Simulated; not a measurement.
Species: Zn II. Configuration: [Ne] 3s2 3p5.5 3d10 4s1.5 (fractional occupations, a model configuration).

Calculated with a radial shooting solver on a logarithmic mesh with Libxc functionals: scalar-relativistic Kohn-Sham, TASK exchange with Perdew-Wang LDA correlation, spin-unpolarised, spherical densities, finite nucleus; meta-GGA in the generalised Kohn-Sham scheme; Fermi nuclear charge, rms radius 3.9283 fm.

Energy parts (Ry):
total: -3587.50051
kinetic: 3643.46692
electron-nucleus: -8619.62186
Hartree: 1529.85173
exchange-correlation: -141.19730

Orbitals (lengths in bohr, moments of r in powers of bohr):
1s: occ. 2; eigenvalue (Ry) -703.5311; <r> 0.05038; <1/r> 30.20
2s: occ. 2; eigenvalue (Ry) -87.16416; <r> 0.2264; <1/r> 6.594
2p: occ. 6; eigenvalue (Ry) -75.65635; <r> 0.1984; <1/r> 6.461
3s: occ. 2; eigenvalue (Ry) -10.91643; <r> 0.6821; <1/r> 2.091
3p: occ. 5.5; eigenvalue (Ry) -7.43025; <r> 0.7122; <1/r> 1.939
3d: occ. 10; eigenvalue (Ry) -1.76537; <r> 0.8559; <1/r> 1.562
4s: occ. 1.5; eigenvalue (Ry) -1.12732; <r> 2.318; <1/r> 0.5648

The highest occupied level is 4s at -15.338 eV. Summed over all electrons, <r^2> = 23.68 bohr^2, which gives a Langevin (diamagnetic) susceptibility term of -18.8 x 10^-6 cm^3/mol.

Run time: the calculation behind this took 0.08 s on one thread (processor not recorded).
